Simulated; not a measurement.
Reactions of C₅H₆, SMILES `C#CC=CC`.

Gas-phase electronic energies from the program, PBE0-D4/def2-TZVP geometries. CBS: MP2 limit from def2 TZ/QZ plus the TZ coupled-cluster correction, frozen cores. This one scheme is used for every species. Double bonds are as drawn, so ΔE can hold a change between cis and trans. For Ge outer-core shells are correlated without core-valence functions, which leaves a few kJ/mol of doubt a bond. Scalar relativity is left out up to krypton. Each species was taken in one conformer, which may not be the lowest.

(1) Order these by ΔE at CCSD(T)/CBS, lowest first. (An estimate is asked.)
A. `C#C/C=C/C` + `N=O` → `CN=O` + `C#CC=C`
B. `C#C/C=C/C` + H₂ → propene + acetylene
C. `C#C/C=C/C` + `O[SiH2][GeH3]` → `CO[SiH2][GeH3]` + `C#CC=C`
D. `C#C/C=C/C` + `[AlH2][SH]` → `C/C=C\[S][AlH2]` + acetylene

Largest T1 diagnostic: 0.015, for `N=O`.

Results:

(1) B (-0.24 eV), A (-0.03 eV), D (+0.44 eV), C (+0.70 eV).

Wall times of runs on species here: PBE0-D4/def2-TZVP vibrational analysis (10 runs), 0.15 s to 3.3 min each. They ran on 2 to 4 threads of various AMD EPYC and Arm Neoverse processors (where recorded). Some shared hosts; development build.
